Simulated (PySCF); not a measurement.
Mt⁹⁵⁺: ionisation energy

Mt⁹⁵⁺ [Ne] 3s2 3p2 (3P) → Mt⁹⁶⁺ [Ne] 3s2 3p1 (2P), as a difference of total energies. Computed with PySCF 2.14 in an even-tempered Gaussian basis (16 s from 41 bohr⁻², ratio 2.5; 13 p from 53 bohr⁻², ratio 2.5; 4 d from 200 bohr⁻², ratio 2.7; 4 f from 290 bohr⁻², ratio 2.7), with scalar relativity by spin-free X2C-1e. Correlated levels: outer shells: 1s2 frozen; virtual orbitals above 40 to 60 times the deepest correlated orbital energy dropped. The calculations carry no spin-orbit coupling.

| method | ionisation energy (eV) |
| --- | --- |
| UHF | 16070.9 |
| MP2 (outer shells) | 16071.9 |
| SCS-MP2 (outer shells) | 16071.7 |
| CCSD (outer shells) | 16071.9 |
| CCSD(T) (outer shells) | 16071.9 |

Spin-orbit coupling is strong in these open shells (close to jj coupling). The scalar numbers leave it out and a first-order estimate fails, so it can dominate the gap to the real levels.

Breit and QED terms and the two-electron picture change are absent.

For comparison: 17900 ± 400 eV (theoretical estimate listed by NIST; NIST Atomic Spectra Database, ionization energies).
